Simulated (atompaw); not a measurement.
**LDA (PW92) PAW (atompaw) dataset for Mg (Z = 12), non-relativistic all-electron reference.**

atompaw 4.2.0.5 input, output lines left out:

```
Mg 12
LDA-PW loggrid 1500 logderivrange -2 5 176
3 3 0 0 0 0
3 1 0
0 0 0
c
c
v
c
v
1
2.80 2.20 2.25 1.45
y
1.55
n
y
0.45
n
bloechl besselshape
2 1 ultrasoft
```

Question: Does the generator finish with these settings?

Answer: Yes, a potential is produced.

Question: Estimate the cutoffs (Ry, on a coarse ladder) from which the occupation-weighted sum of valence levels, in a spherical-Bessel basis at the reference potential, stays within 10 and 1 mRy of its value at 400 Ry.

Answer: 6 Ry and 6 Ry.

Question: What does a ghost test show?

Answer: No extra level below or beside the all-electron valence levels (s, p, d, f tested).

Question: Is the overlap operator S = 1 + Σ q|β⟩⟨β| positive definite (Bessel basis up to 400 Ry)?

Answer: Barely: its lowest eigenvalue is 0.006 (p channel).

Cost: the atompaw run behind this took 0.4 s of wall time on one thread (processor not recorded).
